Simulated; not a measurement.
Input (PBE0/def2-TZVP):

Input:
```yaml
crystal:
  periodic: [false, false, false]
  atoms:
    - {symbol: Ag, position_ang: [-0.00000000, -0.00000000, -0.03373082]}
    - {symbol: H, position_ang: [0.00000000, 0.00000000, 1.58534856]}
basis:
  gaussian:
    orbitals: def2-TZVP
hamiltonian:
  xc: {name: PBE0}
relax: {f_tol: 0.003, max_steps: 100}
```

End of the output:

```
459 factors; integrals over basis functions are off by at most 4.7e-4 eV
mean field: 0.10 GiB planned
mean field evaluation 1: about -4013.6092 eV, gradient 3.1e1 eV
mean field evaluation 2: about -4012.0195 eV, gradient 4.9e1 eV
mean field evaluation 4: about -4015.0456 eV, gradient 1.2e0 eV
mean field evaluation 8: about -4015.0471 eV, gradient 3.4e-3 eV
mean field -4015.04707833 eV, -147.5502586319 hartree, gradient 3.1e-5 eV, S^2 0.000000; 0 other end points of the search recorded, 0 dependent functions left out
the calculation of the forces begins
reference -4015.04710737 eV, -147.5502596993 hartree; 10, 10 occupied and 36, 36 virtual orbitals, 459 factors
relax step   1: F+E_penalty+E_count = -4015.04707833 eV  Δ(F+E_penalty+E_count) = +0.000e0 eV  max|allowed force component| = 1.848e-2 eV/Å  Δτ_max = 0.0000 Å  (24 SCF iters, accepted)
these checks for a lower state are left out or cut short: starts, cluster_reference, orbital_swaps, neighbouring_geometries, increment
integrals: 0.01 GiB planned
459 factors; integrals over basis functions are off by at most 4.7e-4 eV
mean field: 0.10 GiB planned
mean field evaluation 16: about -4015.0471 eV, gradient 1.3e-1 eV
mean field -4015.04709275 eV, -147.5502591617 hartree, gradient 2.4e-5 eV, S^2 0.000000; 0 other end points of the search recorded, 0 dependent functions left out
the calculation of the forces begins
reference -4015.04712179 eV, -147.5502602291 hartree; 10, 10 occupied and 36, 36 virtual orbitals, 459 factors
relax step   2: F+E_penalty+E_count = -4015.04709275 eV  Δ(F+E_penalty+E_count) = -1.442e-5 eV  max|allowed force component| = 2.760e-3 eV/Å  Δτ_max = 0.0007 Å  (19 SCF iters, accepted)
integrals: 0.01 GiB planned
459 factors; integrals over basis functions are off by at most 4.7e-4 eV
mean field: 0.10 GiB planned
mean field evaluation 32: about -4015.0471 eV, gradient 9.8e-5 eV
mean field -4015.04709275 eV, -147.5502591617 hartree, gradient 2.4e-5 eV, S^2 0.000000; 1 other end points of the search recorded, 0 dependent functions left out
the calculation of the forces begins
reference -4015.04712179 eV, -147.5502602291 hartree; 10, 10 occupied and 36, 36 virtual orbitals, 459 factors
Total energy: -4015.04712179 eV, -147.5502602291 hartree
Atom 0 at    -0.000000     0.000000    -0.033053 Å, force    -0.000000    -0.000000     0.002760 eV/Å
Atom 1 at     0.000000    -0.000000     1.584670 Å, force     0.000000     0.000000    -0.002760 eV/Å
Dipole moment:     0.000000    -0.000000    -0.601298 e Å
```
